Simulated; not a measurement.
Problem. Coulomb parameter of the 6d shell of the bohrium ion Bh2+ in the model configuration [Rn] 5f14 6d4 7s1, as a second difference U = [E(n + 0.25) + E(n - 0.25) - 2 E(n)] / (0.25)^2 with all orbitals relaxed. "Bare": the charge of the atom changes with n. "Screened": the 7s shell takes up the change at fixed total charge, which measures U(6d,6d) + U(7s,7s) - 2 U(6d,7s). All-electron calculation, scalar-relativistic Kohn-Sham, SCAN, spin-unpolarised, spherical densities, finite nucleus; meta-GGA in the generalised Kohn-Sham scheme; Fermi nuclear charge, rms radius 5.97 fm (estimated from 0.836 A^(1/3) + 0.57 fm). Program: a radial shooting solver on a logarithmic mesh with Libxc functionals. Estimate both.

Solution. U(bare) = 10.308 eV, U(screened by 7s) = 0.185 eV, against the Slater integral F0(6d,6d) = 12.591 eV with frozen orbitals.

Cost: 5 timed runs behind this took 0.16 to 0.17 s of wall time each (median 0.16 s), on one thread (processor not recorded).
